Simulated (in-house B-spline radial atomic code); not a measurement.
The outermost shell (largest non-relativistic mean radius) with and without relativity; Dirac values are averaged over j. Computed with a B-spline radial code for spherical atoms: non-relativistic Hartree-Fock and Dirac-Hartree-Fock, averages of the configuration (point nuclei without relativity, finite nuclei with it).

For ions that NIST doesn't list, the configuration is carried over from the isoelectronic series.

```tsv
ion	configuration	outermost shell	radius non-relativistic (bohr)	radius Dirac (bohr)	radius change (%)	level non-relativistic (eV)	level Dirac (eV)	spin-orbit splitting (eV)
C+	[He] 2s2 2p1	2s	1.4755	1.4748	-0.050969	-31.396	-31.413	-
Si+	[Ne] 3s2 3p1	3p	2.4701	2.4702	0.0039453	-15.942	-15.931	0.037774
Ge+	[Ar] 3d10 4s2 4p1	?	?	?	?	?	?	?
Sn+	[Kr] 4d10 5s2 5p1	5p	2.9727	2.9437	-0.97456	-13.810	-13.832	0.5219
Pb+	[Xe] 4f14 5d10 6s2 6p1	?	?	?	?	?	?	?
Fl+	[Rn] 5f14 6d10 7s2 7p1	7p	3.4295	3.1717	-7.5182	-12.317	-13.181	5.2775
```

Problem. Fill in the row of Ge+.

Solution. outermost shell: 4p; radius non-relativistic (bohr): 2.591; radius Dirac (bohr): 2.5826; radius change (%): -0.32401; level non-relativistic (eV): -15.361; level Dirac (eV): -15.355; spin-orbit splitting (eV): 0.21783.

Problem. Fill in the row of Pb+.

Solution. outermost shell: 6p; radius non-relativistic (bohr): 3.1439; radius Dirac (bohr): 3.0383; radius change (%): -3.3584; level non-relativistic (eV): -13.209; level Dirac (eV): -13.402; spin-orbit splitting (eV): 1.758.

Run times: 12 timed runs behind this took 0.03 to 2.5 s of wall time each (median 0.49 s), on one thread (processor not recorded).
